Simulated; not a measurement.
Input (r2SCAN/def2-TZVP):

Input:
```yaml
crystal:
  periodic: [false, false, false]
  atoms:
    - {symbol: Zr, position_ang: [-0.00000000, -0.00000000, -0.04472145]}
    - {symbol: H, position_ang: [0.00000000, 0.00000000, 1.78885793]}
basis:
  gaussian:
    orbitals: def2-TZVP
hamiltonian:
  xc: {name: r2SCAN}
magnetization: {spin_polarized: true, initial_magnetization: 1}
relax: {f_tol: 0.003, max_steps: 100}
```

End of the output:

```
mean field evaluation 4: about -1292.4760 eV, gradient 3.5e0 eV
mean field evaluation 8: about -1292.5705 eV, gradient 2.8e-1 eV
mean field evaluation 16: about -1292.9678 eV, gradient 9.5e-1 eV
mean field evaluation 32: about -1291.0662 eV, gradient 2.6e0 eV
mean field evaluation 64: about -1292.5482 eV, gradient 1.1e-3 eV
mean field evaluation 96: about -1292.3682 eV, gradient 4.9e0 eV
mean field evaluation 128: about -1292.6558 eV, gradient 5.7e-4 eV
mean field evaluation 160: about -1292.8573 eV, gradient 9.6e-4 eV
mean field evaluation 192: about -1292.7345 eV, gradient 1.2e0 eV
mean field -1292.98784823 eV, -47.5164270037 hartree, gradient 7.2e-6 eV, S^2 1.599356; 9 other end points of the search recorded, 0 dependent functions left out
the calculation of the forces begins
reference -1292.98787393 eV, -47.5164279482 hartree; 7, 6 occupied and 39, 40 virtual orbitals, 365 factors
relax step   1: F+E_penalty+E_count = -1292.98784823 eV  Δ(F+E_penalty+E_count) = +0.000e0 eV  max|allowed force component| = 1.449e-2 eV/Å  Δτ_max = 0.0000 Å  (655 SCF iters, accepted)
these checks for a lower state are left out or cut short: starts, cluster_reference, orbital_swaps, neighbouring_geometries, increment
integrals: 0.01 GiB planned
365 factors; their error is unknown
mean field: 0.16 GiB planned
mean field -1292.98784649 eV, -47.5164269397 hartree, gradient 9.1e-6 eV, S^2 1.599734; 0 other end points of the search recorded, 0 dependent functions left out
the calculation of the forces begins
reference -1292.98787218 eV, -47.5164278840 hartree; 7, 6 occupied and 39, 40 virtual orbitals, 365 factors
relax step   2: F+E_penalty+E_count = -1292.98784649 eV  Δ(F+E_penalty+E_count) = +1.741e-6 eV  max|allowed force component| = 1.560e-2 eV/Å  Δτ_max = 0.0015 Å  (66 SCF iters, rejected (line search))
these checks for a lower state are left out or cut short: starts, cluster_reference, orbital_swaps, neighbouring_geometries, increment
integrals: 0.01 GiB planned
365 factors; their error is unknown
mean field: 0.16 GiB planned
mean field -1292.98785868 eV, -47.5164273878 hartree, gradient 1.6e-5 eV, S^2 1.599537; 0 other end points of the search recorded, 0 dependent functions left out
the calculation of the forces begins
reference -1292.98788438 eV, -47.5164283322 hartree; 7, 6 occupied and 39, 40 virtual orbitals, 365 factors
relax step   3: F+E_penalty+E_count = -1292.98785868 eV  Δ(F+E_penalty+E_count) = -1.045e-5 eV  max|allowed force component| = 6.730e-5 eV/Å  Δτ_max = 0.0007 Å  (53 SCF iters, accepted)
integrals: 0.01 GiB planned
365 factors; their error is unknown
mean field: 0.16 GiB planned
mean field evaluation 224: about -1292.4758 eV, gradient 3.5e0 eV
mean field evaluation 256: about -1292.5613 eV, gradient 1.1e-2 eV
mean field evaluation 288: about -1292.8451 eV, gradient 6.3e-1 eV
mean field evaluation 320: about -1292.4444 eV, gradient 4.7e0 eV
mean field evaluation 352: about -1292.5613 eV, gradient 3.3e-2 eV
mean field evaluation 384: about -1292.6679 eV, gradient 4.7e-1 eV
mean field -1292.98785868 eV, -47.5164273878 hartree, gradient 1.6e-5 eV, S^2 1.599537; 10 other end points of the search recorded, 0 dependent functions left out
the calculation of the forces begins
reference -1292.98788438 eV, -47.5164283322 hartree; 7, 6 occupied and 39, 40 virtual orbitals, 365 factors
Total energy: -1292.98788438 eV, -47.5164283322 hartree
Atom 0 at     0.000000     0.000000    -0.045440 Å, force    -0.000004     0.000000    -0.000067 eV/Å
Atom 1 at    -0.000000    -0.000000     1.789576 Å, force     0.000004    -0.000000     0.000067 eV/Å
Dipole moment:     0.036989    -0.000000    -0.478406 e Å
```

The determinant is spin-contaminated: <S^2> is 1.60 against 0.75 for a pure doublet. It also breaks the molecule's axial symmetry: the dipole component across the bond (0.037 e Å along x) is an artefact of this broken-symmetry solution, since the dipole of a diatomic lies along its bond.
